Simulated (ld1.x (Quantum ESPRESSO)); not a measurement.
# Au PAW: all-electron and pseudo phase curves

ld1.x (Quantum ESPRESSO) 7.5 input, shortened:

```
&input
   title='Au', zed=79., rel=1, dft='PBE', iswitch=3,
   config='[Xe] 4f14 5d10 6s1 6p0'
 /
 &inputp
   pseudotype=3, lpaw=.true., tm=.true., lloc=-2, rcloc=1.70,
   nlcc=.true., new_core_ps=.true., rcore=1.75,
   which_augfun='PSQ', rmatch_augfun_nc=.true.
 /
6
6S  1  0   1.00   0.00  1.70  2.05  0.0
6S  1  0   0.00   0.40  1.70  2.05  0.0
5P  2  1   6.00   0.00  1.55  2.05  0.0
6P  3  1   0.00   0.00  1.55  2.05  0.0
5D  3  2  10.00   0.00  1.80  2.00  0.0
5D  3  2   0.00   1.90  1.80  2.00  0.0
 &test
   configts(1)='5p6 5d10 6s1 6p0'
 /
```

The phase is arctan(r·u′/u) with u = r·R(r), unwrapped; energies in Ry, scanned from -6 to 5 Ry. A pole is an energy at which the radial function vanishes at the test radius. The pseudo phase is shifted by a multiple of π to meet the all-electron one at the reference energy, and phase errors are pseudo minus all-electron; the curves can meet again beyond the range given. Levels narrower than the energy grid can be missing from the lists of poles. n/a: not evaluated, since a narrow level or a reset projector energy made the automatic matching unsafe.

**Question.** For each channel, where are the poles, and over which energies does the pseudopotential scatter like the atom?

**Answer.**

| channel | radius (bohr) | reference energy (Ry) | poles, all-electron | poles, pseudo | unbroken range about the reference energy with phases within 0.05 rad | phase error 1 Ry above the reference energy (rad) |
| --- | --- | --- | --- | --- | --- | --- |
| s | 2.25 | -0.42 | 3.29 | 3.30 | n/a | n/a |
| p | 2.25 | -0.06 | -4.27 | -4.27 | the whole range | -0.006 |
| d | 2.25 | -0.51 | 0.20 | 0.20 | the whole range | -0.000 |

Note: ghost state, extra bound levels that the all-electron valence spectrum of the same l lacks: s at -23.0 eV. A true bound ghost makes a file unfit for plane-wave use.

Phases in the p channel:

```
E (Ry)  all-electron  pseudo
 -6.00         1.357   1.356
 -5.48         1.331   1.330
 -4.96         1.266   1.265
 -4.44        -1.083  -1.083
 -3.92        -1.711  -1.711
 -3.40        -1.767  -1.768
 -2.88        -1.801  -1.802
 -2.36        -1.834  -1.834
 -1.84        -1.871  -1.871
 -1.32        -1.919  -1.919
 -0.80        -1.987  -1.987
 -0.28        -2.093  -2.093
  0.24        -2.280  -2.280
  0.76        -2.662  -2.665
  1.28        -3.362  -3.375
  1.80        -3.978  -3.994
  2.32        -4.285  -4.300
  2.84        -4.442  -4.456
  3.36        -4.534  -4.548
  3.88        -4.596  -4.611
  4.40        -4.640  -4.657
  4.92        -4.675  -4.694
```

Timing: the calculation behind this took 2.7 s of wall time on one thread (processor not recorded).
